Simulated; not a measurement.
Values are calculated unless marked as measured or tabulated.
Pm I, 61 electrons, occupied as [Xe] 4f5 6s2.

Level of theory: Dirac Kohn-Sham, PBE, spin-unpolarised, spherical densities, point nucleus; open shells are shared between the two j in proportion to 2j + 1; speed of light set to 685.18 atomic units (5 times the physical value, a model run) (a radial shooting solver on a logarithmic mesh with Libxc functionals).

Energy parts (eV):
total: -263163.93
kinetic: 263814.11
electron-nucleus: -624641.06
Hartree: 103670.56
exchange-correlation: -6007.55

Orbitals (lengths in bohr, moments of r in powers of bohr; r(90%) holds 90 % of the orbital's charge):
orbital,occ.,eigenvalue (eV),<r^4>,<r>,r(90%)
1s1/2,2,-42656.94,1.717e-06,0.02482,0.0441
2s1/2,2,-6719.916,0.0002928,0.1059,0.163
2p1/2,2,-6374.915,0.0001874,0.08987,0.145
2p3/2,4,-6355.086,0.0001891,0.09012,0.146
3s1/2,2,-1460.200,0.01121,0.2754,0.403
3p1/2,2,-1308.942,0.01037,0.2651,0.396
3p3/2,4,-1304.991,0.01044,0.2656,0.396
3d3/2,4,-1023.989,0.007733,0.2369,0.369
3d5/2,6,-1023.016,0.007751,0.2370,0.369
4s1/2,2,-285.6461,0.2812,0.6246,0.896
4p1/2,2,-227.8733,0.3272,0.6416,0.932
4p3/2,4,-227.0183,0.3294,0.6427,0.934
4d3/2,4,-125.1842,0.4899,0.6875,1.03
4d5/2,6,-125.0105,0.4911,0.6879,1.03
5s1/2,2,-37.4146,10.20,1.525,2.20
5p1/2,2,-22.2584,18.10,1.728,2.54
5p3/2,4,-22.1463,18.26,1.732,2.54
4f5/2,2.14286,-5.1106,5.885,0.9891,1.72
4f7/2,2.85714,-5.0897,5.910,0.9897,1.72
6s1/2,2,-3.3498,906.3,4.611,6.78
5d3/2,0,-2.3742,322.2,3.121,5.16
5d5/2,0,-2.3665,324.1,3.125,5.17
6p1/2,0,-1.3523,2922,6.070,9.09
6p3/2,0,-1.3459,2944,6.082,9.11

The highest occupied level is 6s1/2 at -3.350 eV. The density falls to 0.001 e/bohr^3 at r = 5.42 bohr.

Time and hardware: the run behind this needed 0.21 s on one thread (processor not recorded).
